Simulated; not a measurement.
One change: `Fc1cccnc1` becomes `Oc1cccnc1`.

PBE0-D4/def2-TZVP geometries, multiplicity 1. Each molecule was computed in one conformer, which needn't be the lowest.

```json
{"property": "size of the dipole moment (PBE/def2-TZVPP) / D", "`Fc1cccnc1`": "1.94"}
{"property": "LUMO energy (B3LYP/def2-TZVPP) / eV", "`Fc1cccnc1`": "-1.31"}
{"property": "ideal-gas entropy at 298 K and 1 bar (rigid rotor, harmonic PBE0-D4/def2-TZVP) / J/(mol·K)", "`Fc1cccnc1`": "305"}
{"property": "HOMO energy (PBE0/def2-TZVPP) / eV", "`Fc1cccnc1`": "-7.62"}
{"property": "size of the dipole moment (B3LYP/def2-TZVPP) / D", "`Fc1cccnc1`": "2.02"}
{"property": "LUMO energy (ωB97M-V/def2-TZVPP) / eV", "`Fc1cccnc1`": "0.98"}
```

**Question.** What does the change do to each property? (Best estimate.)

**Answer.** Computed: 
| property | `Oc1cccnc1` | shift |
| --- | --- | --- |
| size of the dipole moment (PBE/def2-TZVPP) / D | 1.42 | -0.52 |
| LUMO energy (B3LYP/def2-TZVPP) / eV | -1.03 | 0.28 |
| ideal-gas entropy at 298 K and 1 bar (rigid rotor, harmonic PBE0-D4/def2-TZVP) / J/(mol·K) | 310 | 5 |
| HOMO energy (PBE0/def2-TZVPP) / eV | -6.93 | 0.69 |
| size of the dipole moment (B3LYP/def2-TZVPP) / D | 1.32 | -0.70 |
| LUMO energy (ωB97M-V/def2-TZVPP) / eV | 1.25 | 0.27 |

With PBE0 the HOMO rises by 0.69 eV and the LUMO rises by 0.29 eV, so the gap narrows by about 0.40 eV. PBE moves the HOMO by 0.23 eV and ωB97M-V by 0.70 eV. The zero-point energy changes by 32.6 kJ/mol with +3 modes. Dipoles are sizes alone; their direction can turn.

B3LYP here is the variant with VWN-RPA as its local correlation; programs differ in this.

Positive LUMOs are unbound, so they and the gaps depend on the basis.

Wall-clock times of runs on species here (11 to 12 atoms): PBE0-D4/def2-TZVPP single point (2 runs), 2.8 to 4.1 s each; B97M-V/def2-TZVPP single point (2 runs), 7.5 to 9 s each; wB97M-V/def2-TZVPP single point (2 runs), 11 to 15 s each; PBE0-D4/def2-TZVP relaxation (2 runs), 22 to 34 s each; PBE0-D4/def2-TZVP vibrational analysis (2 runs), 2.9 to 4.6 min each. They ran on 4 threads of AMD EPYC 7B13 or Intel Xeon. The hosts were shared, so the times are rough. The program was a development build.
